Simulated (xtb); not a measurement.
CBr₃, charge +1, singlet, geometry from GFN2-xTB (a state made from the parent by changing its charge); GFN2-xTB run with xtb.

Input for xtb:
```
$ xtb mol.xyz --gfn 2 --chrg 1 --json

# file mol.xyz
4

Br    -0.89420503     1.58532861     0.04894498
C      0.00008981    -0.00042773     0.01522418
Br    -0.92646503    -1.56696295    -0.03942971
Br     1.82065466    -0.01829233    -0.01212513
```

The log (banner, timings and long lists left out):

```
   ID    Z sym.   atoms
    1   35 Br     1, 3, 4
    2    6 C      2

           -------------------------------------------------
          |                Calculation Setup                |
           -------------------------------------------------

           -------------------------------------------------
          |                 G F N 2 - x T B                 |
           -------------------------------------------------

          ...................................................
          :                      SETUP                      :
          :.................................................:
          :  # basis functions                  34          :
          :  # atomic orbitals                  31          :
          :  # shells                           11          :
          :  # electrons                        24          :
          :  max. iterations                   250          :
          :  Hamiltonian                  GFN2-xTB          :
          :  restarted?                      false          :
          :  GBSA solvation                  false          :
          :  PC potential                    false          :
          :  electronic temp.          300.0000000     K    :
          :  accuracy                    1.0000000          :
          :  -> integral cutoff          0.2500000E+02      :
          :  -> integral neglect         0.1000000E-07      :
          :  -> SCF convergence          0.1000000E-05 Eh   :
          :  -> wf. convergence          0.1000000E-03 e    :
          :  Broyden damping             0.4000000          :
          :  net charge                          1          :
          :  unpaired electrons                  0          :
          ...................................................

 iter      E             dE          RMSdq      gap      omega  full diag
   1    -13.6073232 -0.136073E+02  0.980E+00    3.39       0.0  T
   2    -13.5673015  0.400217E-01  0.128E+01    1.21       1.0  T
   3    -13.8330214 -0.265720E+00  0.511E+00    1.79       1.0  T
   4    -13.8499343 -0.169129E-01  0.122E+00    1.94       1.0  T
   5    -13.8500553 -0.121055E-03  0.504E-01    1.91       1.0  T
   6    -13.8500962 -0.408438E-04  0.747E-02    1.93       1.0  T
   7    -13.8501066 -0.104386E-04  0.253E-02    1.92       2.0  T
   8    -13.8501066 -0.955855E-08  0.631E-03    1.92       7.9  T
   9    -13.8501066 -0.228275E-07  0.208E-03    1.92      24.1  T
  10    -13.8501066 -0.304346E-08  0.276E-04    1.92     181.3  T
  11    -13.8501066 -0.151809E-09  0.876E-05    1.92     571.1  T

   *** convergence criteria satisfied after 11 iterations ***

         :::::::::::::::::::::::::::::::::::::::::::::::::::::
         ::                     SUMMARY                     ::
         :::::::::::::::::::::::::::::::::::::::::::::::::::::
         :: total energy             -13.813942035618 Eh    ::
         :: gradient norm              0.001941196452 Eh/a0 ::
         :: HOMO-LUMO gap              1.920744829674 eV    ::
         ::.................................................::
         :: SCC energy               -13.850106308439 Eh    ::
         :: -> isotropic ES            0.124906266935 Eh    ::
         :: -> anisotropic ES          0.008984658325 Eh    ::
         :: -> anisotropic XC          0.002099401639 Eh    ::
         :: -> dispersion             -0.004131817702 Eh    ::
         :: repulsion energy           0.036164272821 Eh    ::
         :: add. restraining           0.000000000000 Eh    ::
         :: total charge               1.000000000000 e     ::
         :::::::::::::::::::::::::::::::::::::::::::::::::::::

           -------------------------------------------------
          |                Property Printout                |
           -------------------------------------------------

    * Orbital Energies and Occupations

         #    Occupation            Energy/Eh            Energy/eV
      -------------------------------------------------------------
         1        2.0000           -1.0930689             -29.7439
         2        2.0000           -1.0926565             -29.7327
         3        2.0000           -1.0926565             -29.7327
         4        2.0000           -0.8641984             -23.5160
         5        2.0000           -0.8051562             -21.9094
         6        2.0000           -0.8051562             -21.9094
         7        2.0000           -0.7810072             -21.2523
         8        2.0000           -0.7007725             -19.0690
         9        2.0000           -0.7007725             -19.0690
        10        2.0000           -0.6953440             -18.9213
        11        2.0000           -0.6953440             -18.9213
        12        2.0000           -0.6840210             -18.6132 (HOMO)
        13                         -0.6134349             -16.6924 (LUMO)
        14                         -0.5200516             -14.1513
        15                         -0.4354972             -11.8505
        16                         -0.4354972             -11.8505
        17                         -0.2494582              -6.7881
        18                         -0.2494582              -6.7881
        19                         -0.2386969              -6.4953
        20                         -0.2359807              -6.4214
        21                         -0.2359807              -6.4214
        22                         -0.2342496              -6.3743
        23                         -0.2342495              -6.3743
       ...                                ...                  ...
        31                          0.4583414              12.4721
      -------------------------------------------------------------
                  HL-Gap            0.0705861 Eh            1.9207 eV
             Fermi-level           -0.6487280 Eh          -17.6528 eV

     #   Z          covCN         q      C6AA      α(0)
     1  35 Br       1.599     0.269   177.804    21.500
     2   6 C        2.761     0.194    23.858     7.999
     3  35 Br       1.599     0.269   177.804    21.500
     4  35 Br       1.599     0.269   177.804    21.500

 Mol. C6AA /au·bohr⁶  :       2014.604312
 Mol. C8AA /au·bohr⁸  :     118570.741603
 Mol. α(0) /au        :         72.498619

Wiberg/Mayer (AO) data.
largest (>0.10) Wiberg bond orders for each atom

 ---------------------------------------------------------------------------
     #   Z sym  total        # sym  WBO       # sym  WBO       # sym  WBO
 ---------------------------------------------------------------------------
     1  35 Br   1.668 --     2 C    1.318     4 Br   0.175     3 Br   0.175
     2   6 C    3.955 --     4 Br   1.318     3 Br   1.318     1 Br   1.318
     3  35 Br   1.668 --     2 C    1.318     4 Br   0.175     1 Br   0.175
     4  35 Br   1.668 --     2 C    1.318     3 Br   0.175     1 Br   0.175
 ---------------------------------------------------------------------------

Topologies differ in total number of bonds
Writing topology from bond orders to xtbtopo.mol

molecular dipole:
                 x           y           z       tot (Debye)
 q only:        0.000      -0.000       0.004
   full:        0.000      -0.000       0.012       0.031
molecular quadrupole (traceless):
                xx          xy          yy          xz          yz          zz
 q only:        2.386       0.001       2.380      -0.042       0.201      -4.766
  q+dip:        0.748       0.000       0.747      -0.013       0.063      -1.495
   full:        0.710       0.000       0.708      -0.013       0.060      -1.418

           -------------------------------------------------
          | TOTAL ENERGY              -13.813942035618 Eh   |
          | GRADIENT NORM               0.001941196452 Eh/α |
          | HOMO-LUMO GAP               1.920744829674 eV   |
           -------------------------------------------------

normal termination of xtb
```
